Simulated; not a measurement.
CH5BOS (`CSBO`), 9 atoms. Total charge 0; spin multiplicity 1. All runs use 2 threads of an Arm Neoverse V2 on a shared host. Correlated methods freeze the cores.

Q: Give the basis size and wall time and peak host memory of each of these runs. RHF-MP2/def2-QZVPP energy; RKS ωB97M-V/def2-QZVPP energy; RKS BHLYP-D4/def2-TZVPP energy; RKS r2SCAN0-D4/def2-TZVPP energy; RHF-CCSD(T)/def2-TZVPP energy; direct RPA on PBE orbitals/def2-TZVPP energy; RKS PBE0-D4/def2-TZVPP energy; RKS ωB97M-V/def2-SVP energy; RKS PBE0-D4/def2-QZVPP energy; RKS PBE0-D4/def2-TZVP relaxation (28 steps); RKS SPW92 (LDA)/def2-TZVPP energy; RKS PBE0-D4/def2-TZVP frequencies. (Estimate.)

A: The calculation gave: Other jobs shared the machine, so times are rough.

```json
{"level": "RKS SPW92 (LDA)/def2-TZVPP", "job": "energy", "functions": "205", "wall time": "1.1 s", "peak host memory (GiB)": "0.21"}
{"level": "RKS PBE0-D4/def2-TZVPP", "job": "energy", "functions": "205", "wall time": "2.4 s", "peak host memory (GiB)": "0.37"}
{"level": "RKS BHLYP-D4/def2-TZVPP", "job": "energy", "functions": "205", "wall time": "2.4 s", "peak host memory (GiB)": "0.39"}
{"level": "RKS ωB97M-V/def2-SVP", "job": "energy", "functions": "85", "wall time": "3.4 s", "peak host memory (GiB)": "0.22"}
{"level": "RKS r2SCAN0-D4/def2-TZVPP", "job": "energy", "functions": "205", "wall time": "4.2 s", "peak host memory (GiB)": "0.39"}
{"level": "direct RPA on PBE orbitals/def2-TZVPP", "job": "energy", "functions": "205", "wall time": "4.5 s", "peak host memory (GiB)": "0.37"}
{"level": "RKS PBE0-D4/def2-QZVPP", "job": "energy", "functions": "391", "wall time": "7 s", "peak host memory (GiB)": "0.98"}
{"level": "RHF-MP2/def2-QZVPP", "job": "energy", "functions": "391", "wall time": "16 s", "peak host memory (GiB)": "1.7"}
{"level": "RKS ωB97M-V/def2-QZVPP", "job": "energy", "functions": "391", "wall time": "17 s", "peak host memory (GiB)": "1.1"}
{"level": "RHF-CCSD(T)/def2-TZVPP", "job": "energy", "functions": "205", "wall time": "57 s", "peak host memory (GiB)": "2.7"}
{"level": "RKS PBE0-D4/def2-TZVP", "job": "relaxation (28 steps)", "functions": "160", "wall time": "72 s", "peak host memory (GiB)": "0.32"}
{"level": "RKS PBE0-D4/def2-TZVP", "job": "frequencies", "functions": "160", "wall time": "100 s", "peak host memory (GiB)": "0.32"}
```
